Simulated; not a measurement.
Ideal-gas functions of `N#[C][SnH]([F])[F]` at 400 K and 1 bar, from a frequency run at PBE0-D4/def2-TZVP.

Molar mass 183.73 g/mol, point group Cs (symmetry number 1), electronic degeneracy 1, moments of inertia 115.058, 231.789, 287.215 u Å². Harmonic wavenumbers (cm⁻¹, unscaled): 101, 125, 177, 277, 280, 442, 550, 553, 658, 661, 2043, 2332.

Use S(trans) = R[1.5 ln M + 2.5 ln T − 1.1517]; rotational temperatures θ = 24.2544 K / I; S(rot) = R[ln(√π/σ · √(T³/θAθBθC)) + 1.5]; for each mode x = 1.438777 ν̃/T, S = R[x/(eˣ − 1) − ln(1 − e⁻ˣ)] and H = RT x/(eˣ − 1); 1 cm⁻¹ = 0.0119627 kJ/mol; R = 8.31446 J/(mol·K).

By hand: the entropy, in J/(mol·K).

Translation 180.0. Rotation: θ = 0.2108, 0.1046, 0.0844 K, giving 118.1. Vibration, mode by mode: 16.78, 15.03, 12.21, 8.68, 8.60, 5.28, 3.88, 3.84, 2.86, 2.83, 0.04, 0.02, in all 80.0. Electronic 0.0. Sum 378.1 J/(mol·K).

By hand: H − E and G − E in kJ/mol, counted from the electronic energy.

Zero-point energy ½ × 8199 × 0.0119627 = 49.0; thermal vibration 16.7; translation, rotation and pV give 4 RT = 13.3. H − E = 79.0 kJ/mol, and G − E = 79.0 − 400 × 378.1/1000 = -72.2 kJ/mol.

Vibration gives 21 % of the entropy, 31.8 J/(mol·K) of it from the modes under 150 cm⁻¹: soft modes count most, and the harmonic formula is weakest for them.

Wall times of runs on this molecule (6 atoms): PBE0-D4/def2-TZVP relaxation, 32 s; PBE0-D4/def2-TZVP vibrational analysis, 1.9 min. They ran on 2 threads (processor not recorded). The program was a development build.
